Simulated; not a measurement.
Z-matrix (Å, degrees):
```
Si
Cl 1 2.028
Cl 1 2.033 2 109.2
S 1 2.108 2 104.1 3 -121.3
Cl 1 2.032 2 109.5 3 117.6
C 4 1.760 1 105.9 2 -178.4
C 6 1.325 4 130.5 1 -4.2
H 6 1.086 4 109.2 1 175.9
H 7 1.083 6 119.2 4 179.9
H 7 1.082 6 123.9 4 -0.1
```

The species carries charge 0 and has multiplicity 1.

(1) List the PBE/def2-TZVPP orbital energies in eV (the Gaussian-basis code of the program). (Best estimate.)

## Answers

(1) Computed: Occupied: -2739.54, -2739.50, -2739.50, -2396.49, -1782.77, -270.33, -269.27, -250.13, -250.09, -250.08, -209.44, -190.82, -190.78, -190.78, -190.65, -190.65, -190.61, -190.61, -190.61, -190.61, -155.60, -155.48, -155.37, -140.18, -96.95, -96.94, -96.91, -21.88, -20.88, -20.82, -20.46, -17.99, -14.73, -13.10, -11.91, -11.33, -10.79, -10.62, -9.74, -9.07, -8.94, -8.66, -8.61, -8.30, -8.04, -7.96, -7.94, -6.08. Lowest empty: -1.61, -1.53, -1.11, -0.03, 0.15, 0.56, 1.10, 1.59.
